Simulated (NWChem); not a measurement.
Al$_{2}$H$_{2}$O$_{2}$Cl$_{4}$; SMILES of its parts [OH][Al]([Cl])[Cl].[OH][Al]([Cl])[Cl]

```xyz
10

Al     0.0000     1.4142     0.0000
Al     0.0000    -1.4142     0.0000
O      0.0062     0.0000     1.2029
H      0.4729     0.0000     2.0514
Cl     1.8089     2.4883     0.1163
Cl    -1.8089     2.4883    -0.1163
O     -0.0063     0.0000    -1.2029
H     -0.4728     0.0000    -2.0515
Cl     1.8089    -2.4883     0.1163
Cl    -1.8089    -2.4883    -0.1163
```
Atoms are numbered in this order, from 1.

All runs: NWChem. Pople sets run with spherical d functions. All runs use the structure optimised with B3LYP/6-31G* (spherical d). GIAO values for the isolated, static molecule; σ is the absolute isotropic shielding, δ = σ(reference) − σ with the isolated reference molecule computed at the same levels (1H: tetramethylsilane, 17O: water).

Predict the results for B3LYP/6-311G**. Quantities: σ Al1 (ppm); δ O3 (ppm); δ H4 (ppm); σ Cl5 (ppm).


* **σ Al1 (ppm)**: 464.0
* **δ O3 (ppm)**: 63.9
* **δ H4 (ppm)**: 2.81
* **σ Cl5 (ppm)**: 956.8
